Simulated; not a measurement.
Reactions of C$_{3}$H$_{10}$SSi, SMILES `CC[SiH2]SC`.

Isolated molecules relaxed with PBE0-D4/def2-TZVP; ΔE leaves out vibrations. CCSD(T)/CBS is the MP2 limit (def2-TZVPP, def2-QZVPP) plus CCSD(T) − MP2 in def2-TZVPP, frozen cores. This one scheme is used for every species. Functionals use def2-TZVPP. For Ge, Se outer-core shells are correlated without core-valence functions, which leaves a few kJ/mol of doubt a bond. Scalar relativity is left out up to krypton. Each species was taken in one conformer, which may not be the lowest.

| reaction | r2SCAN-D4 (kJ/mol) | B2PLYP (kJ/mol) |
| --- | --- | --- |
| `CC[SiH2]SC` → `CC[Si]SC` + H₂ | 202 | 192 |
| `CC[SiH2]SC` + `CCCO` → `CCC(O)CC` + `CS[SiH3]` | 22 | 22 |
| `CC[SiH2]SC` + `S[SiH]1CO1` → `C[Si]1(S)CO1` + `CC[SiH2]S` | -72 | -70 |
| `CC[SiH2]SC` + `C1N[SiH2]1` → `CN1C[SiH2]1` + `CC[SiH2]S` | 14 | 11 |
| `CC[SiH2]SC` + acetylene → `C#C[SiH2]CC` + CH₃SH | 20 | 15 |
| `CC[SiH2]SC` + `[SiH3][GeH3]` → `CS[SiH2][SiH3]` + `C[CH2][GeH3]` | 32 | 30 |
| `CC[SiH2]SC` + `CO[SiH2]P` → `CO[SiH2]SC` + `CC[SiH2]P` | -11 | -11 |
| `CC[SiH2]SC` + H₂Se → `CC[SiH2][SeH]` + CH₃SH | -4 | -7 |
| `CC[SiH2]SC` + `C#CCC` → `C#C[SiH2]CC` + `CCSC` | 46 | 42 |
| `CC[SiH2]SC` + `S[SiH2][GeH3]` → `CS[SiH2][SiH2]S` + `C[CH2][GeH3]` | 26 | 29 |

Task: Give the CCSD(T)/CBS values in the same order. (Best estimate.)

Result: the program gave: 195, 21, -69, 15, 21, 29, -11, -6, 41, 24 kJ/mol.

Largest T1 diagnostic: 0.014, for `CC[Si]SC`.

Wall-clock times of runs on species here: PBE0-D4/def2-TZVP vibrational analysis (18 runs), 0.15 s to 4.4 min each. They ran on 2 to 4 threads of various AMD EPYC, Arm Neoverse and Intel Xeon processors (where recorded), plus one NVIDIA H100 GPU for one of the runs. Some shared hosts and GPUs; development build.
